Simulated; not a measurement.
Charge is removed step by step from the 7s down level of Fl, starting from [Rn] 5f14 6d10 7s(up 1, down 1) 7p2. All-electron calculation, scalar-relativistic Kohn-Sham, PBEsol, spin-polarised, spherical densities, point nucleus; open shells are filled with parallel spins first (spin-orbit coupling, left out, can overturn this in heavy ions). Program: a radial shooting solver on a logarithmic mesh with Libxc functionals.

| removed (e) | E - E(0) (eV) | eigenvalue (eV) | E minus straight line (eV) |
|---|---|---|---|
| 0 | 0.000 | -15.353 | 0.000 |
| 0.125 | 1.977 | -16.301 | -0.438 |
| 0.25 | 4.074 | -17.274 | -0.756 |
| 0.375 | 6.294 | -18.269 | -0.951 |
| 0.5 | 8.639 | -19.284 | -1.021 |
| 0.625 | 11.112 | -20.316 | -0.962 |
| 0.75 | 13.715 | -21.364 | -0.774 |
| 0.875 | 16.451 | -22.426 | -0.454 |
| 1 | 19.319 | -23.501 | 0.000 |

Removing the whole electron costs 19.319 eV by Delta-SCF, against 15.353 eV from minus the eigenvalue at the starting occupation. Slater's transition state (half an electron removed) gives 19.284 eV. Integrating minus the eigenvalue over the occupation (Janak's theorem) gives 19.331 eV. In this scalar-relativistic scheme the density is built from large components alone, so the theorem holds only approximately. The mean slope of the eigenvalue, de/dn, is 8.15 eV per electron.

Timing: 9 timed runs behind this took 0.46 to 0.48 s of wall time each (median 0.47 s), on one thread (processor not recorded).
